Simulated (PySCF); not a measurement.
Atoms are numbered as in `[CH3:1][O:2][CH2:3][CH:4]([SiH3:5])[SiH3:6]`; H(Xn) means a hydrogen on atom n.

GIAO PBE0/pcSseg-1 shifts (PySCF 2.14.0 with density-fitted response routines, gas phase, non-relativistic, equivalent atoms averaged), each against references optimised in the same way as the molecule (TMS, H2O).

On the GFN2-xTB geometry: C3 75.5, C1 60.3, C4 5.8, O2 43.7, Si5/Si6 -73.7, H(Si5)/H(Si6) 3.81, H(C1) 3.52, H(C3) 3.42, H(C4) 1.04 ppm.

Task: What changes on the PBE0-D3(BJ)/def2-SVP geometry?

Result: 
| atoms | δ (ppm) | change |
| --- | --- | --- |
| C3 | 73.9 | -1.6 |
| C1 | 58.8 | -1.5 |
| C4 | 2.7 | -3.1 |
| O2 | 36.4 | -7.3 |
| Si5/Si6 | -64.9 | +8.8 |
| H(Si5)/H(Si6) | 3.83 | +0.02 |
| H(C1) | 3.30 | -0.22 |
| H(C3) | 3.18 | -0.24 |
| H(C4) | 0.78 | -0.26 |

Bonds between heavy atoms that differ most (equivalent bonds averaged): C4–Si5 1.904 → 1.893 Å, O2–C3 1.410 → 1.401 Å, C1–O2 1.401 → 1.394 Å, C3–C4 1.516 → 1.520 Å. Mean change of bonds to hydrogen: C–H +0.010 Å, Si–H +0.031 Å. The two structures also differ in conformation, which adds to the changes.

Run times: of two timed runs behind this (PBE0/pcSseg-1 NMR shielding; inputs of 18 atoms), the shorter took 21 s of wall time and the longer 22 s, on one thread of Arm Neoverse V2 (where recorded). Some hosts were shared, so the times are rough.
